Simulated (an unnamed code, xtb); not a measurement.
One start, two levels: C3H6F2, drawn as C[C@@H](F)CF.

```xyz
11

F     -1.1405    -0.7586     1.4922
C     -0.2791     1.0842    -0.6333
F      1.4518    -0.5064    -0.9715
C      0.1691    -0.3666    -0.4707
C      0.1503    -0.7982     0.9951
H      0.3918     1.7630    -0.0646
H     -1.3212     1.2113    -0.2705
H     -0.2437     1.3669    -1.7066
H     -0.5105    -1.0252    -1.0535
H      0.7997    -0.1330     1.6035
H      0.5322    -1.8376     1.0800
```
Charge 0, spin multiplicity 1.

With GFN2-xTB as run in xtb 6.7.1 the first stationary point (minimum) lies 1.60 kcal/mol below the start; the intended bonds are there; point group C1.

**Question.** What does PBE0-D3(BJ)/def2-TZVP, restricted as run in the unnamed code give from the same start?

**Answer.** The same connectivity: the first stationary point (minimum) lies 1.46 kcal/mol below the start; the intended bonds are there; point group C1.
Bond lengths (Å): F1–C5 1.380, C2–C4 1.503, C2–H6 1.092, C2–H7 1.092, C2–H8 1.091, F3–C4 1.390, C4–C5 1.515, C4–H9 1.096, C5–H10 1.094, C5–H11 1.093; angles (°): C4–C2–H6 110.3, C4–C2–H7 109.7, C4–C2–H8 110.6, H6–C2–H7 108.7, H6–C2–H8 108.8, H7–C2–H8 108.7, C2–C4–F3 109.6, C2–C4–C5 113.6, C2–C4–H9 110.9, F3–C4–C5 106.1, F3–C4–H9 107.2, C5–C4–H9 109.1, F1–C5–C4 109.3, F1–C5–H10 108.6 (the first ones only). PBE0-D3(BJ): Another start of this set ends 14.8 kcal/mol lower at this level (CC(C)(F)F; C2v). Bonds are judged by distance (1.2 times the sum of covalent radii, 1.32 for bridging hydrogen, 1.5 where pieces are held stiffly; atoms across a flat four-ring of two O, N, S or halogen bridges, and doubly bridged s-block atoms, are not joined).
